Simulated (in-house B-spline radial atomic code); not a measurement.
Inner levels of mendelevium as electrons are removed. A shift is the extra binding of the orbital against the neutral atom ([Rn] 5f5/2(6) 5f7/2(7) 7s2). The density at the nucleus is averaged over the nuclear charge. Computed with an all-electron radial atomic-structure program (B-spline basis): Dirac-Hartree-Fock, jj configuration that fills j = l - 1/2 first, finite nuclei.

A number in brackets counts the electrons of a j subshell.

```json
{"ion": "Md62+", "configuration": "[Kr] 4d3/2(3)", "shift of 3p3/2 (eV)": "3504.56", "shift of 3d3/2 (eV)": "3547.44", "shift of 3s1/2 (eV)": "3537.72", "radius of 3p3/2 (bohr)": "0.13659", "radius of 3d3/2 (bohr)": "0.11723", "radius of 3s1/2 (bohr)": "0.12574", "Σ<r²> (bohr²)": "1.2244", "change of density at nucleus (bohr⁻³)": "-1067.1"}
{"ion": "Md63+", "configuration": "[Kr] 4d3/2(2)", "shift of 3p3/2 (eV)": "3612.64", "shift of 3d3/2 (eV)": "3656.27", "shift of 3s1/2 (eV)": "3647.43", "radius of 3p3/2 (bohr)": "0.13644", "radius of 3d3/2 (bohr)": "0.11709", "radius of 3s1/2 (bohr)": "0.12564", "Σ<r²> (bohr²)": "1.1374", "change of density at nucleus (bohr⁻³)": "1429.5"}
{"ion": "Md64+", "configuration": "[Kr] 4d3/2(1)", "shift of 3p3/2 (eV)": "3721.58", "shift of 3d3/2 (eV)": "3766", "shift of 3s1/2 (eV)": "3758.03", "radius of 3p3/2 (bohr)": "0.13628", "radius of 3d3/2 (bohr)": "0.11695", "radius of 3s1/2 (bohr)": "0.12554", "Σ<r²> (bohr²)": "1.052", "change of density at nucleus (bohr⁻³)": "3963.6"}
{"ion": "Md65+", "configuration": "[Ar] 3d10 4s2 4p6", "shift of 3p3/2 (eV)": "?", "shift of 3d3/2 (eV)": "?", "shift of 3s1/2 (eV)": "?", "radius of 3p3/2 (bohr)": "?", "radius of 3d3/2 (bohr)": "?", "radius of 3s1/2 (bohr)": "?", "Σ<r²> (bohr²)": "?", "change of density at nucleus (bohr⁻³)": "?"}
{"ion": "Md66+", "configuration": "[Ar] 3d10 4s2 4p1/2(2) 4p3/2(3)", "shift of 3p3/2 (eV)": "3935.19", "shift of 3d3/2 (eV)": "3985.28", "shift of 3s1/2 (eV)": "3975.93", "radius of 3p3/2 (bohr)": "0.13612", "radius of 3d3/2 (bohr)": "0.11668", "radius of 3s1/2 (bohr)": "0.12536", "Σ<r²> (bohr²)": "0.87853", "change of density at nucleus (bohr⁻³)": "9445"}
{"ion": "Md67+", "configuration": "[Ar] 3d10 4s2 4p1/2(2) 4p3/2(2)", "shift of 3p3/2 (eV)": "4039.65", "shift of 3d3/2 (eV)": "4094.64", "shift of 3s1/2 (eV)": "4083.03", "radius of 3p3/2 (bohr)": "0.136", "radius of 3d3/2 (bohr)": "0.11654", "radius of 3s1/2 (bohr)": "0.12528", "Σ<r²> (bohr²)": "0.79022", "change of density at nucleus (bohr⁻³)": "12390.2"}
{"ion": "Md68+", "configuration": "[Ar] 3d10 4s2 4p1/2(2) 4p3/2(1)", "shift of 3p3/2 (eV)": "4144.76", "shift of 3d3/2 (eV)": "4204.71", "shift of 3s1/2 (eV)": "4190.8", "radius of 3p3/2 (bohr)": "0.13587", "radius of 3d3/2 (bohr)": "0.1164", "radius of 3s1/2 (bohr)": "0.1252", "Σ<r²> (bohr²)": "0.70315", "change of density at nucleus (bohr⁻³)": "15371.1"}
{"ion": "Md69+", "configuration": "[Ar] 3d10 4s2 4p1/2(2)", "shift of 3p3/2 (eV)": "4250.5", "shift of 3d3/2 (eV)": "4315.5", "shift of 3s1/2 (eV)": "4299.25", "radius of 3p3/2 (bohr)": "0.13575", "radius of 3d3/2 (bohr)": "0.11626", "radius of 3s1/2 (bohr)": "0.12512", "Σ<r²> (bohr²)": "0.61731", "change of density at nucleus (bohr⁻³)": "18387.6"}
{"ion": "Md70+", "configuration": "[Ar] 3d10 4s2 4p1/2(1)", "shift of 3p3/2 (eV)": "4367.82", "shift of 3d3/2 (eV)": "4435.3", "shift of 3s1/2 (eV)": "4418.13", "radius of 3p3/2 (bohr)": "0.13556", "radius of 3d3/2 (bohr)": "0.11608", "radius of 3s1/2 (bohr)": "0.125", "Σ<r²> (bohr²)": "0.54752", "change of density at nucleus (bohr⁻³)": "10017.2"}
{"ion": "Md71+", "configuration": "[Ar] 3d10 4s2", "shift of 3p3/2 (eV)": "4485.87", "shift of 3d3/2 (eV)": "4555.88", "shift of 3s1/2 (eV)": "4537.75", "radius of 3p3/2 (bohr)": "0.13537", "radius of 3d3/2 (bohr)": "0.1159", "radius of 3s1/2 (bohr)": "0.12487", "Σ<r²> (bohr²)": "0.47875", "change of density at nucleus (bohr⁻³)": "1462.7"}
{"ion": "Md72+", "configuration": "[Ar] 3d10 4s1", "shift of 3p3/2 (eV)": "?", "shift of 3d3/2 (eV)": "?", "shift of 3s1/2 (eV)": "?", "radius of 3p3/2 (bohr)": "?", "radius of 3d3/2 (bohr)": "?", "radius of 3s1/2 (bohr)": "?", "Σ<r²> (bohr²)": "?", "change of density at nucleus (bohr⁻³)": "?"}
{"ion": "Md73+", "configuration": "[Ar] 3d10", "shift of 3p3/2 (eV)": "4717.02", "shift of 3d3/2 (eV)": "4795.24", "shift of 3s1/2 (eV)": "4766.45", "radius of 3p3/2 (bohr)": "0.135", "radius of 3d3/2 (bohr)": "0.11558", "radius of 3s1/2 (bohr)": "0.1248", "Σ<r²> (bohr²)": "0.33864", "change of density at nucleus (bohr⁻³)": "-141353"}
{"ion": "Md74+", "configuration": "[Ar] 3d3/2(4) 3d5/2(5)", "shift of 3p3/2 (eV)": "4889.05", "shift of 3d3/2 (eV)": "4991.18", "shift of 3s1/2 (eV)": "4949.18", "radius of 3p3/2 (bohr)": "0.13446", "radius of 3d3/2 (bohr)": "0.11498", "radius of 3s1/2 (bohr)": "0.12442", "Σ<r²> (bohr²)": "0.31891", "change of density at nucleus (bohr⁻³)": "-136699"}
{"ion": "Md75+", "configuration": "[Ar] 3d3/2(4) 3d5/2(4)", "shift of 3p3/2 (eV)": "5062.34", "shift of 3d3/2 (eV)": "5188.73", "shift of 3s1/2 (eV)": "5133.17", "radius of 3p3/2 (bohr)": "0.13393", "radius of 3d3/2 (bohr)": "0.11438", "radius of 3s1/2 (bohr)": "0.12404", "Σ<r²> (bohr²)": "0.29958", "change of density at nucleus (bohr⁻³)": "-131978"}
{"ion": "Md76+", "configuration": "[Ar] 3d3/2(4) 3d5/2(3)", "shift of 3p3/2 (eV)": "5236.9", "shift of 3d3/2 (eV)": "5387.87", "shift of 3s1/2 (eV)": "5318.41", "radius of 3p3/2 (bohr)": "0.13339", "radius of 3d3/2 (bohr)": "0.11379", "radius of 3s1/2 (bohr)": "0.12366", "Σ<r²> (bohr²)": "0.28066", "change of density at nucleus (bohr⁻³)": "-127188"}
{"ion": "Md77+", "configuration": "[Ar] 3d3/2(4) 3d5/2(2)", "shift of 3p3/2 (eV)": "?", "shift of 3d3/2 (eV)": "?", "shift of 3s1/2 (eV)": "?", "radius of 3p3/2 (bohr)": "?", "radius of 3d3/2 (bohr)": "?", "radius of 3s1/2 (bohr)": "?", "Σ<r²> (bohr²)": "?", "change of density at nucleus (bohr⁻³)": "?"}
{"ion": "Md78+", "configuration": "[Ar] 3d3/2(4) 3d5/2(1)", "shift of 3p3/2 (eV)": "5589.82", "shift of 3d3/2 (eV)": "5790.96", "shift of 3s1/2 (eV)": "5692.65", "radius of 3p3/2 (bohr)": "0.13234", "radius of 3d3/2 (bohr)": "0.11262", "radius of 3s1/2 (bohr)": "0.1229", "Σ<r²> (bohr²)": "0.24399", "change of density at nucleus (bohr⁻³)": "-117405"}
```

Q: Fill in the row of Md65+.

A: shift of 3p3/2 (eV): 3831.38; shift of 3d3/2 (eV): 3876.64; shift of 3s1/2 (eV): 3869.51; radius of 3p3/2 (bohr): 0.13611; radius of 3d3/2 (bohr): 0.11681; radius of 3s1/2 (bohr): 0.12543; Σ<r²> (bohr²): 0.96811; change of density at nucleus (bohr⁻³): 6535.4.

Q: Fill in the row of Md72+.

A: shift of 3p3/2 (eV): 4601.13; shift of 3d3/2 (eV): 4675.22; shift of 3s1/2 (eV): 4651.79; radius of 3p3/2 (bohr): 0.13518; radius of 3d3/2 (bohr): 0.11574; radius of 3s1/2 (bohr): 0.12488; Σ<r²> (bohr²): 0.40825; change of density at nucleus (bohr⁻³): -69360.7.

Q: Fill in the row of Md77+.

A: shift of 3p3/2 (eV): 5412.73; shift of 3d3/2 (eV): 5588.62; shift of 3s1/2 (eV): 5504.9; radius of 3p3/2 (bohr): 0.13286; radius of 3d3/2 (bohr): 0.1132; radius of 3s1/2 (bohr): 0.12328; Σ<r²> (bohr²): 0.26214; change of density at nucleus (bohr⁻³): -122331.

Timing: 18 timed runs behind this needed 0.23 to 2.8 s of wall time each (median 0.46 s), on one thread (processor not recorded).
